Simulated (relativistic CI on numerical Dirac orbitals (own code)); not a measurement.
**Energy levels of Sg²⁰⁺**

These numbers are calculated, not measured: Dirac-Coulomb-Breit CI, KLI orbitals optimised for each configuration, QED by a radiative potential, unscaled Slater integrals (own radial code, finite nucleus).

Configurations in the expansion (outside the closed core [Xe] 4f14 5d10): 5f⁶6s², 5f⁸, 5f⁷6s, 5f⁵6s²6p, 5f⁶6s6p, 5f⁵6s²7s, 5f⁶6s7s, 5f⁵6s²8s. Double excitations out of closed p, d and f shells are left out; levels of such configurations are missing from the list, as are those of other unlisted configurations, and high levels can miss mixing partners.

The lowest level is 5f⁶6s² ⁵D0, with 43 % of that term; Hund's rules for 5f⁶6s² give ⁷F with J = 0, of which the calculation keeps J, while another term leads.

| No. | Configuration | Term | J | E (eV) | % | Landé g | Lifetime (s) |
| --- | --- | --- | --- | --- | --- | --- | --- |
| 1 | 5f⁶6s² | ⁵D | 0 | 0.0000 | 43 |  |  |
| 2 | 5f⁶6s² | ⁵D | 1 | 2.7559 | 47 | 1.497 | 1.87e-03 |
| 3 | 5f⁶6s² | ⁷F | 2 | 4.6305 | 55 | 1.422 | 4.35e-03 |
| 4 | 5f⁶6s² | ⁷F | 3 | 5.8429 | 55 | 1.371 | 1.55e-02 |
| 5 | 5f⁶6s² | ⁵G | 6 | 6.3082 | 20 | 1.127 |  |
| 6 | 5f⁶6s² | ⁷F | 4 | 6.7053 | 50 | 1.341 | 4.87e-02 |
| 7 | 5f⁶6s² | ⁷F | 0 | 7.0016 | 61 |  | 3.74e-04 |
| 8 | 5f⁶6s² | ⁷F | 5 | 7.1318 | 38 | 1.299 | 1.38e-01 |
| 9 | 5f⁶6s² | ⁷F | 6 | 8.7468 | 29 | 1.109 | 2.24e-03 |
| 10 | 5f⁶6s² | ³F | 2 | 8.7913 | 27 | 0.983 | 6.92e-04 |
| 11 | 5f⁶6s² | ⁷F | 1 | 9.1198 | 39 | 1.326 | 5.81e-04 |
| 12 | 5f⁶6s² | ³G | 3 | 9.3775 | 25 | 0.980 | 1.06e-03 |
| 13 | 5f⁶6s² | ⁷F | 4 | 10.0386 | 24 | 1.018 | 1.41e-03 |
| 14 | 5f⁶6s² | ⁷F | 5 | 10.1497 | 26 | 1.035 | 1.43e-03 |
| 15 | 5f⁶6s² | ⁵L | 7 | 10.2879 | 37 | 1.028 | 1.83e-03 |
| 16 | 5f⁶6s² | ⁵D | 2 | 10.6291 | 41 | 1.213 | 1.21e-03 |
| 17 | 5f⁶6s² | ³H | 5 | 11.3316 | 16 | 1.065 | 1.56e-03 |
| 18 | 5f⁶6s² | ⁵D | 3 | 11.4508 | 21 | 1.095 | 4.84e-03 |
| 19 | 5f⁶6s² | ⁵L | 8 | 11.5159 | 35 | 1.050 | 3.84e-02 |
| 20 | 5f⁶6s² | ⁵G | 2 | 11.6164 | 31 | 1.131 | 6.69e-04 |
| 21 | 5f⁶6s² | ³M | 10 | 11.6175 | 34 | 1.067 |  |
| 22 | 5f⁶6s² | ⁵L | 6 | 11.6203 | 23 | 1.082 | 1.75e-03 |
| 23 | 5f⁶6s² | ⁵H | 4 | 11.6402 | 29 | 1.063 | 3.89e-03 |
| 24 | 5f⁵6s²6p | ⁵H | 3 | 11.7220 | 22 | 0.763 |  |
| 25 | 5f⁶6s² | ⁵L | 9 | 12.3165 | 39 | 1.075 | 1.12e-01 |
| 26 | 5f⁶6s² | ⁵H | 4 | 12.4015 | 21 | 1.003 | 3.40e-03 |
| 27 | 5f⁶6s² | ⁵D | 3 | 12.5597 | 19 | 1.098 | 8.35e-04 |
| 28 | 5f⁶6s² | ⁵I | 5 | 12.5739 | 23 | 1.063 | 2.29e-03 |
| 29 | 5f⁶6s² | ⁵D | 0 | 12.7491 | 65 |  | 6.34e-04 |
| 30 | 5f⁶6s² | ⁵K | 6 | 12.7586 | 26 | 1.064 | 1.24e-03 |
| 31 | 5f⁶6s² | ⁵I | 7 | 12.7692 | 23 | 1.078 | 3.94e-03 |
| 32 | 5f⁶6s² | ⁵I | 6 | 13.1886 | 23 | 1.059 | 1.12e-02 |
| 33 | 5f⁶6s² | ³H | 4 | 13.1999 | 20 | 1.018 | 9.17e-04 |
| 34 | 5f⁵6s²6p | ⁵G | 2 | 13.2873 | 23 | 0.658 |  |
| 35 | 5f⁶6s² | ⁵G | 3 | 13.3386 | 37 | 0.984 | 4.71e-04 |
| 36 | 5f⁶6s² | ⁵K | 8 | 13.4415 | 26 | 1.043 | 1.03e-02 |
| 37 | 5f⁶6s² | ⁵K | 5 | 13.4555 | 31 | 1.014 | 9.28e-04 |
| 38 | 5f⁶6s² | ⁵F | 1 | 13.4944 | 36 | 0.716 | 2.93e-04 |
| 39 | 5f⁶6s² | ⁵K | 7 | 13.8405 | 22 | 1.087 | 5.02e-03 |
| 40 | 5f⁶6s² | ⁵G | 2 | 13.9853 | 23 | 0.981 | 2.12e-03 |
| 41 | 5f⁶6s² | ³H | 6 | 13.9987 | 23 | 1.104 | 7.59e-04 |
| 42 | 5f⁶6s² | ³F | 4 | 14.0362 | 28 | 1.128 | 5.47e-04 |
| 43 | 5f⁶6s² | ⁵I | 8 | 14.1603 | 38 | 1.140 | 5.60e-03 |
| 44 | 5f⁶6s² | ⁵G | 2 | 14.4973 | 31 | 0.843 | 5.07e-04 |
| 45 | 5f⁶6s² | ⁵H | 3 | 14.5911 | 21 | 1.035 | 1.49e-03 |

Energies count from the lowest computed level; lifetimes are radiative, by E1, M1, E2, M2, E3 decay to levels of this space only; some are left blank where a channel outside the calculation adds to the decay or the decay crosses a small, uncertain gap.

The mean weight of the leading LS term, summed over parents, in these 45 levels is 32 %, and that of the leading jj configuration (from the same eigenvectors) 63 %, so jj coupling describes them better and the LS labels are nominal.

At this charge transitions that keep the count of f electrons are usually good to a few per cent. Terms inside the open d or f shell come out 10 to 20 % too wide with unscaled integrals. Levels that differ in their count of f electrons can be misplaced by several ten thousand cm⁻¹, since the correlation energy of f electrons is missing or only estimated; rates across such gaps can be off by orders of magnitude.

LS names give the leading component of a level, which can be under half, so a name can repeat, a term be missing and a line seem to break the LS rules.

The calculation behind this needed 11 s of wall time on one thread of AMD EPYC 7R43 (Zen 3). The host was shared, so the time is rough.
